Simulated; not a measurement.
Species: U. Configuration: [Rn] 5f3 6d1 7s2 (the NIST ground configuration).

Calculated with a radial shooting solver on a logarithmic mesh with Libxc functionals: scalar-relativistic Kohn-Sham, exchange-only r2SCAN, spin-polarised, spherical densities, finite nucleus; open shells are filled with parallel spins first (spin-orbit coupling, left out, can overturn this in heavy ions); meta-GGA in the generalised Kohn-Sham scheme; Fermi nuclear charge, rms radius 5.8571 fm.

Energy parts (Ry):
part                    energy
total              -55917.9701
kinetic             65686.7412
electron-nucleus  -141485.1269
Hartree             20812.9429
exchange             -932.5273

Orbitals (lengths in bohr, moments of r in powers of bohr):
| orbital | occ. | eigenvalue (Ry) | <r> | <1/r> |
|---|---|---|---|---|
| 1s down | 1 | -8529.648 | 0.01366 | 122.6 |
| 1s up | 1 | -8529.647 | 0.01366 | 122.6 |
| 2s up | 1 | -1597.634 | 0.05732 | 28.91 |
| 2s down | 1 | -1597.634 | 0.05732 | 28.91 |
| 2p up | 3 | -1327.985 | 0.05340 | 24.15 |
| 2p down | 3 | -1327.984 | 0.05340 | 24.15 |
| 3s up | 1 | -404.4906 | 0.1478 | 10.67 |
| 3s down | 1 | -404.4633 | 0.1478 | 10.67 |
| 3p up | 3 | -329.3375 | 0.1520 | 9.328 |
| 3p down | 3 | -329.3092 | 0.1520 | 9.329 |
| 3d up | 5 | -263.7639 | 0.1384 | 8.645 |
| 3d down | 5 | -263.7422 | 0.1384 | 8.645 |
| 4s up | 1 | -103.7174 | 0.3201 | 4.649 |
| 4s down | 1 | -103.7026 | 0.3202 | 4.648 |
| 4p up | 3 | -79.06019 | 0.3445 | 4.098 |
| 4p down | 3 | -79.04978 | 0.3445 | 4.098 |
| 4d up | 5 | -54.04212 | 0.3578 | 3.699 |
| 4d down | 5 | -54.02956 | 0.3578 | 3.699 |
| 4f up | 7 | -27.57101 | 0.3548 | 3.351 |
| 4f down | 7 | -27.54620 | 0.3547 | 3.351 |
| 5s up | 1 | -23.11854 | 0.6704 | 2.079 |
| 5s down | 1 | -23.02665 | 0.6690 | 2.085 |
| 5p up | 3 | -15.54536 | 0.7533 | 1.799 |
| 5p down | 3 | -15.41514 | 0.7512 | 1.805 |
| 5d up | 5 | -7.43501 | 0.8851 | 1.494 |
| 5d down | 5 | -7.26349 | 0.8821 | 1.501 |
| 6s up | 1 | -3.61677 | 1.482 | 0.8890 |
| 6s down | 1 | -3.43172 | 1.490 | 0.8831 |
| 6p up | 3 | -1.78027 | 1.818 | 0.7102 |
| 6p down | 3 | -1.61519 | 1.829 | 0.7049 |
| 7s up | 1 | -0.29435 | 4.086 | 0.3063 |
| 5f up | 3 | -0.22816 | 1.493 | 0.9110 |
| 7s down | 1 | -0.22406 | 4.551 | 0.2731 |
| 6d up | 1 | -0.15209 | 3.206 | 0.4083 |
| 7p up | 0 | -0.04866 | 6.103 | 0.2075 |
| 6d down | 0 | -0.03446 | 3.779 | 0.3582 |
| 5f down | 0 | -0.02661 | 1.549 | 0.8984 |
| 7p down | 0 | -0.02257 | 6.147 | 0.1977 |

The highest occupied level is 6d up at -2.069 eV. The electron density at the nucleus is 6.763e+06 e/bohr^3 (large components only). Spin moment in Bohr magnetons: 4. For comparison, the ionisation energy in NIST's Atomic Spectra Database is 6.194 eV (measured). In exact Kohn-Sham theory the highest level is minus the ionisation energy, but local and semilocal functionals leave it too shallow, through self-interaction and a potential that decays too fast; potentials with the right tail come closer. The density falls to 0.001 e/bohr^3 at r = 5.46 bohr. Summed over all electrons, <r^2> = 109.4 bohr^2, which gives a Langevin (diamagnetic) susceptibility term of -86.7 x 10^-6 cm^3/mol. The spin density at the nucleus is 21.15 e/bohr^3 (1s 0.28, 2s -0.76, 3s -8.94, 4s 11.73, 5s -44.62, 6s 23.45, 7s 40.00).

Timing: the run behind this took 0.42 s on one thread (processor not recorded).
